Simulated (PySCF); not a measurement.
**Input and output**

Ra(NH2)2 (singlet). PySCF 2.14.0, RKS B3LYP, Ra CRENBL with ECP78, N def2-SVP, H def2-SVP; non-relativistic Hamiltonian with scalar-relativistic core potentials where named; density fitting; no spin-orbit coupling. Purpose: singlet excitations, Tamm-Dancoff B3LYP.

```python
mol = gto.M(atom='''
Ra    -0.02627     1.34762     0.00087
N      0.07366    -0.17212     1.99739
H      0.13035     0.03118     3.00744
H      0.08419    -1.20327     1.96462
N     -0.07123    -0.17073    -1.99738
H     -0.05929    -1.20181    -1.96460
H     -0.11238     0.03121    -3.00834''',
    basis={'Ra': 'CRENBL', 'N': 'def2-SVP', 'H': 'def2-SVP'},
    ecp={'Ra': 'CRENBL'},
    charge=0, spin=0)
mf = dft.RKS(mol, xc='B3LYP')
mf.grids.atom_grid = (50, 194)
mf = mf.density_fit()  # fitting sets: Ra AutoAux, N def2-universal-JKFIT, H def2-universal-JKFIT
mf.conv_tol = 1e-08; mf.max_cycle = 55
mf.kernel(dm0)  # dm0: converged density of the relaxed state
td = mf.TDA(); td.nstates = 8; td.kernel()
```

Run from Python with OMP_NUM_THREADS=2; the lines above give its settings. Where DIIS fails, smearing, a level shift and second-order steps follow.
It took 8.7 s on 2 threads of Intel(R) Xeon(R) 6975P-C (Granite Rapids), with other jobs on the host, from an already converged density.

Question: Where do the frontier levels lie, over both spins?

Answer: HOMO -4.46 eV, LUMO -1.55 eV. 

Question: What are the Mulliken charges and spins?

Answer: 
| atom | charge (e) | spin (e) |
| --- | --- | --- |
| Ra1 | 0.931 | 0.000 |
| N2 | -0.621 | 0.000 |
| H3 | 0.072 | 0.000 |
| H4 | 0.083 | 0.000 |
| N5 | -0.621 | 0.000 |
| H6 | 0.083 | 0.000 |
| H7 | 0.072 | 0.000 |

Question: Which singlet excitations follow (Tamm-Dancoff, 8 states)?

Answer: 
| state | eV | oscillator strength |
| --- | --- | --- |
| 1 | 2.15 | 0.0205 |
| 2 | 2.19 | 0.0000 |
| 3 | 3.38 | 0.0030 |
| 4 | 3.41 | 0.0409 |
| 5 | 3.53 | 0.0696 |
| 6 | 3.56 | 0.0001 |
| 7 | 3.63 | 0.0005 |
| 8 | 3.64 | 0.1129 |
Functionals without range separation put charge-transfer states too low; the basis has no diffuse functions.

The geometry was relaxed with TPSS (Ra CRENBL with ECP78, N def2-SVP, H def2-SVP).
